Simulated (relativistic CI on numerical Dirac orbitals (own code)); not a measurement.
**Bk+: what numerical and physical settings do to a radial Dirac CI calculation**

Reference input:

```
atom Bk  Z=97  charge=1  electrons=96
nucleus A=247  rms_radius_fm=5.8153
hamiltonian dirac-coulomb  breit=on  qed=on  c_scale=1
orbitals kli  potential=per-configuration
slater_scale 1
correlation none
mixing on
grid step=0.0125 r_max=161.8
scf mixing=0.4 start=green max_iterations=150 tolerance=2e-08 node_fill=0.05
configurations
  [Rn] 5f9 7s
  [Rn] 5f8 7s2
end
```

Computed lowest total energy -32105.32919 Ha, first excitation 4554.5 cm⁻¹, 30 SCF steps. Runs with settings changed; * marks those that are bad on purpose:

```tsv
Changed	Outcome	Lowest level	ΔE (Ha)	First excitation (cm⁻¹)	SCF steps	Message
grid step 0.04, nuclear radius 7.5599 fm, SCF mixing 0.1	converged	5f8 7s2 7F_6	12.8	4556.0	73	
node fill of the KLI weights 0.5, iteration limit 20, Slater scale 0.5	converged	5f8 7s2 7F_6	0.16	311.9	31	
Breit term off	converged	5f8 7s2 7F_6	-45.7	4774.4	30	
grid step 0.008	converged	5f8 7s2 7F_6	-0.000191	4554.5	37	
iteration limit 4 *	not converged				4	SCF of 1s2 2s2 2p6 3s2 3p6 3d10 4s2 4p6 4d10 4f14 5s2 5p6 5d10 5f9 6s2 6p6 7s did not converge
SCF tolerance 0.3 *	converged	5f8 7s2 7F_6	0.0673	644.7	8
```

With so few configurations and no correlation the model can put configurations in the wrong order; the tabulated ground configuration is [Rn] 5f9 7s.
